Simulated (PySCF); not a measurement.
How methods differ on the excitation energy of At

At [Xe] 4f14 5d10 6s2 6p5 (2P) → At [Xe] 4f14 5d10 6s1 6p6 (2S), as a difference of total energies. Computed with PySCF 2.14 in aug-cc-pwCVTZ-DK3, with the spin-free X2C one-electron Hamiltonian (Gaussian nucleus). Correlated levels: valence: [Xe] 4f14 5d10 frozen; valence and next inner shell: [Kr] 4d10 4f14 frozen. The calculations carry no spin-orbit coupling.

| method | excitation energy (cm⁻¹) |
| --- | --- |
| UHF | 118620 |
| LDA | 102240 |
| PBE | 101990 |
| PBE0 | 106350 |
| r2SCAN | 105100 |
| MP2 (valence) | 105520 |
| SCS-MP2 (valence) | 103860 |
| MP2 (valence and next inner shell) | 101490 |
| SCS-MP2 (valence and next inner shell) | 100240 |

A first-order spin-orbit estimate (lowest level to lowest level, LS coupling) adds 0.844 eV.

The upper state lies above the first ionisation limit, where it may autoionise and the basis confines it.
